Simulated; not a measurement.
Results of a calculation; reference values are marked as such.
No3+, configuration [Rn] 5f13 (the NIST ground configuration). Code: a radial shooting solver on a logarithmic mesh with Libxc functionals. Model: non-relativistic Kohn-Sham, TPSS, spin-polarised, spherical densities, point nucleus; open shells are filled with parallel spins first (spin-orbit coupling, left out, can overturn this in heavy ions); meta-GGA in the generalised Kohn-Sham scheme; relativity is left out, which matters for an element this heavy.

Radial electron density D(r) = 4 pi r^2 rho(r):

```
   r/bohr * D(r) (the largest magnitude, 193, reaches the edge; | marks zero)
 0.001188 |  *
 0.001372 |   *
 0.001597 |    *
 0.001845 |     *
  0.00213 |       *
  0.00248 |         *
 0.002864 |            *
 0.003334 |              *
 0.003851 |                  *
 0.004447 |                     *
 0.005177 |                         *
 0.005979 |                            *
 0.006905 |                               *
 0.008039 |                                  *
 0.009284 |                                    *
  0.01072 |                                     *
  0.01248 |                                     *
  0.01441 |                                    *
  0.01665 |                                   *
  0.01938 |                                  *
  0.02238 |                                    *
  0.02585 |                                       *
  0.03009 |                                            *
  0.03475 |                                                 *
  0.04014 |                                                     *
  0.04672 |                                                      *
  0.05396 |                                                    *
  0.06282 |                                                 *
  0.07255 |                                               *
  0.08378 |                                                *
  0.09754 |                                                    *
   0.1126 |                                                      *
   0.1301 |                                                    *
   0.1514 |                                             *
   0.1749 |                                       *
    0.202 |                                     *
   0.2352 |                                        *
   0.2716 |                                         *
   0.3136 |                                   *
   0.3651 |                         *
   0.4217 |                 *
    0.487 |              *
   0.5669 |               *
   0.6547 |               *
   0.7562 |             *
   0.8803 |         *
    1.017 |      *
    1.184 |    *
    1.367 |   *
    1.579 |  *
    1.838 | *
    2.122 |*
    2.451 *
    2.853 *
    3.295 *
    3.806 *
     4.43 *
    5.117 *
```

D(r) has 5 maxima, at r = 0.0112, 0.0456, 0.114, 0.259, 0.614 bohr, and minima at 0.0186, 0.0743, 0.194, 0.491 bohr, inside which lie 1.89, 11.42, 31.47, 62.05 electrons.

Run time: the calculation behind this needed 0.35 s of wall time on one thread (processor not recorded).
